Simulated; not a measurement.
These are the eigenvalues of the occupied orbitals of an atom or ion with whole-number occupations (eV). Method: scalar-relativistic Kohn-Sham, PBEsol, spin-polarised, spherical densities, point nucleus; computed with a radial shooting solver on a logarithmic mesh with Libxc functionals.

orbital  eigenvalue
1s up     -166500.6
1s down   -166500.6
2s up     -33019.62
2s down   -33019.54
2p up     -25612.77
2p down   -25612.70
3s up     -8714.140
3s down   -8714.112
3p up     -6723.738
3p down   -6723.710
3d up     -5396.465
3d down   -5396.414
4s up     -2416.787
4s down   -2416.723
4p up     -1772.481
4p down   -1772.420
4d up     -1266.811
4d down   -1266.740
4f up     -775.6641
4f down   -775.5976
5s up     -600.2034
5s down   -600.0620
5p up     -389.8308
5p down   -389.7055
5d up     -211.1566
5d down   -211.0216
6s up     -109.7162
6s down   -108.9704
6p up      -58.9150
6p down    -57.3377
5f up      -47.8604
5f down    -47.4553
7s up      -22.8906
6d up      -21.1874

Which element is it, and in what charge state? The configuration may be excited. Open shells, if any, are filled with parallel spins first.

Answer. Z = 106, seaborgium, charge +2: Sg2+ in [Rn] 5f14 6d3 7s1. The list shows which subshells hold electrons but not how many an open one holds; the 1s level, -6118.8 hartree, gives Z - s = 110.6 by -(Z - s)^2/2, which with screening and relativity narrows Z to a few neighbours, and the depths of the outer levels then fix element, charge and occupations together.

Cost: the calculation behind this took 0.44 s (wall time) on one thread (processor not recorded).
